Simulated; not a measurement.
Program: an electronic-structure code. Geometries: PBE0-D4/def2-TZVP. ΔE: electronic, gas phase. CCSD(T)/CBS adds triple-zeta CCSD(T) − MP2 to the extrapolated MP2 energy (def2 sets, frozen cores). This one scheme is used for every species. DFT in def2-TZVPP. HSE06 is defined as in plane-wave codes. Elements past krypton have def2 core potentials. For Sn outer-core shells are correlated without core-valence functions, which leaves a few kJ/mol of doubt a bond. One conformer a species, not always the lowest.

Reaction (formal hydrolysis of the Sn–N bond): `C[CH](C)[Sn][NH2]` + H₂O → `C[CH](C)[Sn][OH]` + NH₃

(1) Is it downhill or uphill in electronic energy at CCSD(T)/CBS, and by how much? (Estimate.)

(2) What do these levels give: r2SCAN0-D4, HSE06-D4, B2PLYP, PBE, revPBE, MP2/def2-TZVPP? (Best estimate.)

(3) What do rigid-rotor, harmonic-oscillator terms from PBE0-D4/def2-TZVP frequencies (298.15 K, 1 bar) make of the CCSD(T)/CBS value? (An estimate is asked.)

Largest T1 diagnostic among the species: 0.015.

## Answers

(1) Computed: Downhill: ΔE = -18.1 kJ/mol.

(2) Computed: r2SCAN0-D4 -19.8, HSE06-D4 -18.9, B2PLYP -23.4, PBE -24.7, revPBE -27.0, MP2/def2-TZVPP -16.2 kJ/mol.

(3) Computed: ΔZPE = +2.0 kJ/mol, ΔH = -16.7 kJ/mol, ΔS = 4 J/(mol·K), ΔG = -17.8 kJ/mol. Modes under 50 cm⁻¹ make the entropy rough.

In def2-TZVPP, CCSD(T) changes the Hartree–Fock value by +6.1 kJ/mol (the triples alone add +0.6 kJ/mol) and MP2 changes it by +7.4 kJ/mol. From r2SCAN to r2SCAN0 (25 % exact exchange), in def2-TZVPP and without D4, ΔE moves by +3.3 kJ/mol.

Wall times of runs on species here (3 to 14 atoms): PBE0-D4/def2-TZVPP single point (4 runs), 0.2 to 5.5 s each; r2SCAN0-D4/def2-TZVPP single point (4 runs), 0.4 to 8.5 s each; PBE0-D4/def2-TZVP vibrational analysis (4 runs), 0.8 s to 5.3 min each; CCSD(T)/def2-TZVPP single point (4 runs), 0.3 s to 24 min each. They ran on 2 to 8 threads of various AMD EPYC and Arm Neoverse processors (where recorded). Some hosts were shared, and the program was a development build.
